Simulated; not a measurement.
Mean bond length (Å) of eight halogen compounds: PBE-D3(BJ) beside PBE0-D3(BJ), computed with an electronic-structure code for isolated molecules in the bases named; differences from unrounded values. The eight are the first of their class met in an unordered collection, after screening for sound electronic states; none was chosen by its value. Each level has its own optimised geometry.

| molecule | basis | PBE0-D3(BJ) | PBE-D3(BJ) | difference |
|---|---|---|---|---|
| 2-fluorocyclopent-2-en-1-one (C5H5FO), SMILES O=C1CCC=C1F | def2-SVP | 1.283 | 1.293 | 0.010 |
| (3Z)-4-fluoropenta-1,3-diene (C5H7F), SMILES C(=C)/C=C(/C)F | def2-SVP | 1.219 | 1.228 | 0.009 |
| 2-bromobuta-1,3-diene (C4H5Br), SMILES C=CC(Br)=C | def2-SVP | 1.278 | 1.287 | 0.010 |
| 1,1-difluoro-2-methylprop-1-ene (C4H6F2), SMILES CC(C)=C(F)F | def2-SVP | 1.233 | 1.243 | 0.010 |
| C₂BrCl₂F, SMILES F/C(Cl)=C(/Cl)Br | def2-SVP | 1.588 | 1.602 | 0.015 |
| C₅H₇F, SMILES FC(=C)CC=C | def2-SVP | 1.222 | 1.231 | 0.009 |
| 2,3,3-trifluoroprop-1-ene (C3H3F3), SMILES C=C(F)C(F)F | def2-SVP | 1.267 | 1.279 | 0.012 |
| C5H5F, SMILES C=CC(=C=C)F | def2-SVP | 1.223 | 1.233 | 0.010 |

PBE-D3(BJ) lies below PBE0-D3(BJ) in 0 and above it in 8 of the eight; the mean signed difference is 0.011 and the largest 0.015 Å.
